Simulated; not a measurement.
A geometry optimisation of CH4FSiSn with BLYP-D3(BJ)/def2-SVP

The starting geometry of this gas-phase doublet is a saddle point at BLYP-D3(BJ)/def2-SVP, pushed by 0.25 Å along its imaginary mode.

```xyz
8

C    -1.2871    2.5362   -1.9776
F    -3.8845    1.1334   -0.0619
Si   -2.9056    1.9785    0.9638
Sn   -0.7423    3.2019    0.1245
H    -1.5518    1.4317   -1.9996
H    -0.4062    2.7264   -2.6468
H    -2.1846    3.1195   -2.3362
H    -3.5487    1.7909    2.3305
```

Task: Predict what it relaxes into with BLYP-D3(BJ)/def2-SVP.

Result: It keeps its bonds.

The energy falls by 0.03 eV over 25 steps:

| step | E − E(last) (eV) |
| --- | --- |
| 1 | 0.034 |
| 4 | 0.009 |
| 6 | 0.008 |
| 9 | 0.006 |
| 12 | 0.003 |
| 14 | 0.002 |
| 17 | 0.000 |
| 20 | 0.000 |
| 22 | 0.000 |
| 25 | 0.000 |

Final geometry (Å):

```yaml
atoms:
  - { symbol: C, position_ang: [-1.3544, 2.5980, -2.0005] }
  - { symbol: F, position_ang: [-3.6604, 0.8400, 0.0203] }
  - { symbol: Si, position_ang: [-2.8563, 1.9063, 1.0009] }
  - { symbol: Sn, position_ang: [-1.0014, 3.5024, 0.0586] }
  - { symbol: H, position_ang: [-2.1343, 1.8156, -2.0099] }
  - { symbol: H, position_ang: [-0.3951, 2.1692, -2.3553] }
  - { symbol: H, position_ang: [-1.6438, 3.4177, -2.6892] }
  - { symbol: H, position_ang: [-3.4652, 1.6694, 2.3720] }
```

Frequencies at the end are all real (lowest 38 cm⁻¹). Open shells are spin-unrestricted. Atoms past krypton carry core potentials, without spin–orbit terms. Run with an electronic-structure code, 43 s on 2 threads of Intel(R) Xeon(R) 6975P-C (Granite Rapids), with other jobs on the host.
